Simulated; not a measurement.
A set of 12 reactions (substitution), with CCSD(T)/CBS values in kJ/mol:

```json
{"reaction": "`C/C(O)=C(\\C)Cl` + `S[SiH2][GeH3]` → `CS[SiH2][GeH3]` + `C/C(O)=C/Cl`", "ΔE": "20.8"}
{"reaction": "`Cc1cccc(O)c1C` + `COB(O)Br` → `COB(Br)OC` + `Cc1cccc(O)c1`", "ΔE": "59.7"}
{"reaction": "`B[CH]([SiH3])[GeH3]` + H–F → `BC(F)[SiH3]` + GeH₄", "ΔE": "129.4"}
{"reaction": "`B[SiH2]OC` + `N[SiH2]F` → `CN[SiH2]F` + `B[SiH2]O`", "ΔE": "-12.4"}
{"reaction": "`FB(F)C[SiH3]` + `OCF` → `FCOC[SiH3]` + `FBF`", "ΔE": "122.3"}
{"reaction": "`B[CH2][GeH2][CH3]` + HBr → `[CH3][GeH2][CH2]Br` + BH₃", "ΔE": "89.1"}
{"reaction": "`C[CH]1[S][GeH2]1` + `C[O][Sn][OH]` → `C[O][Sn][O]C` + `[CH2]1[S][GeH2]1`", "ΔE": "72.2"}
{"reaction": "`FC[S][AlH][F]` + `CC(O)F` → `CC(F)OCF` + `[F][AlH][SH]`", "ΔE": "9.3"}
{"reaction": "`FCB1N[SiH2]1` + `N=CO` → `O/C=N/CF` + `B1N[SiH2]1`", "ΔE": "26.3"}
{"reaction": "`C[CH2][Ga]([OH])[F]` + `C[NH][SnH]([F])[Cl]` → `CC[N](C)[SnH]([F])[Cl]` + `[OH][GaH][F]`", "ΔE": "46.2"}
{"reaction": "`N#CCCO` + HCl → `N#CCCl` + CH₃OH", "ΔE": "60.5"}
{"reaction": "`NC([SiH3])S` + `N[SiH3]` → `NC(S)N[SiH3]` + SiH₄", "ΔE": "32.0"}
```

Gas-phase electronic energies from the program, PBE0-D4/def2-TZVP geometries. CCSD(T)/CBS is the MP2 limit (def2-TZVPP, def2-QZVPP) plus CCSD(T) − MP2 in def2-TZVPP, frozen cores. This one scheme is used for every species. Double bonds are as drawn, so ΔE can hold a change between cis and trans. DFT in def2-TZVPP. B3LYP here is the variant with VWN-RPA as its local correlation; programs differ in this. Elements past krypton have def2 core potentials. For Br, Ga, Ge, Sn outer-core shells are correlated without core-valence functions, which leaves a few kJ/mol of doubt a bond. Scalar relativity is left out up to krypton. One conformer a species, not always the lowest. Close contacts that the SMILES don't draw, and that count in the energies: Al···F 1.96 Å in `FC[S][AlH][F]`.

(1) Give the mean, mean absolute and largest difference (level minus CCSD(T)/CBS, kJ/mol) for: r2SCAN-D4, PBE0-D4, ωB97M-V, r2SCAN, PBE0, B3LYP, MP2/def2-TZVPP, SCS-MP2/def2-TZVPP, CCSD/def2-TZVPP, HF/def2-QZVPP, SCS-MP2/def2-QZVPP, HF/CBS(def2), MP2/CBS(def2), CCSD/CBS(def2). (Best estimate.)

The largest T1 diagnostic in the set is 0.017, for `C[O][Sn][OH]` (customary mark 0.02).

CCSD(T)/CBS is a level of theory with its own doubt, and the functionals carry their triple-zeta basis error, so these figures describe this set and don't rank the functionals.

Answers

(1) Computed: 
```tsv
level	mean	mean absolute	largest
r2SCAN-D4	-2.7	4.9	-27.1
PBE0-D4	-2.0	4.2	-18.2
ωB97M-V	-2.7	3.6	-22.3
r2SCAN	-2.7	5.1	-29.2
PBE0	-2.4	5.3	-25.6
B3LYP	-7.3	9.3	-43.4
MP2/def2-TZVPP	2.0	3.4	13.4
SCS-MP2/def2-TZVPP	-2.5	2.7	-7.3
CCSD/def2-TZVPP	-2.4	3.2	-9.2
HF/def2-QZVPP	-10.6	12.4	-37.3
SCS-MP2/def2-QZVPP	-1.3	1.6	-7.1
HF/CBS(def2)	-10.6	12.4	-37.4
MP2/CBS(def2)	4.0	4.4	18.2
CCSD/CBS(def2)	-0.4	1.6	-3.1
```

Wall-clock times of runs on species here (2 to 19 atoms): PBE0-D4/def2-TZVPP single point (48 runs), 0.15 to 13 s each on 2 to 4 threads, plus one NVIDIA H100 GPU for 5 of the runs; wB97M-V/def2-TZVPP single point (48 runs), 0.55 to 31 s each on 2 to 4 threads, plus one NVIDIA H100 GPU for 5 of the runs; PBE0-D4/def2-TZVP relaxation (48 runs), 0.65 s to 3 min each on 2 to 4 threads, plus one NVIDIA H100 GPU for 6 of the runs; PBE0-D4/def2-TZVP vibrational analysis (38 runs), 1.2 s to 4.4 min each on 2 to 4 threads, plus one NVIDIA H100 GPU for 3 of the runs. They ran on various AMD EPYC, Arm Neoverse and Intel Xeon processors (where recorded). Some hosts and some GPUs were shared with other jobs. The program was a development build.
